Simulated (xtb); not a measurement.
The aim was a calculation of C2H2F3O2 (SMILES OC(=[OH+])C(F)(F)F), charge +1, singlet, at a GFN2-xTB geometry with GFN2-xTB (xtb).

Input for xtb:
```
$ xtb mol.xyz --gfn 2 --chrg 1 --uhf 0 --json

# file mol.xyz
9

O     1.60853260   -0.88459897    0.02028416
C     0.90805593    0.14957858   -0.08119017
O     1.25456321    1.33780754   -0.27055162
Cc    -0.66666345   -0.09815298    0.05643252
F    -1.30533713    1.03736901   -0.08535804
F    -0.89868137   -0.60744521    1.24860373
F    -1.03378219   -0.94934942   -0.87846494
H     2.59287415   -0.88028630   -0.04247575
H     2.19421086    1.62089485   -0.36986561
```

The log (banner, timings and long lists left out):

```
########################################################################
[ERROR] Program stopped due to fatal error
-2- reading geometry input 'mol.xyz' failed
-1- Error: Cannot map symbol to atomic number
 --> mol.xyz:6:1-2
  |
6 | Cc    -0.66666345   -0.09815298    0.05643252
  | ^^ unknown element
  |
########################################################################
```

Task: Find the mistake and give the fix.

Result: The element symbol of atom 4 was typed as Cc. The program stops before any SCF cycle: `-1- Error: Cannot map symbol to atomic number`. Mend: type C.
```diff
-Cc    -0.66666345   -0.09815298    0.05643252
+C     -0.66666345    -0.09815298     0.05643252
```
The mended run converges to -27.10865 Eh.
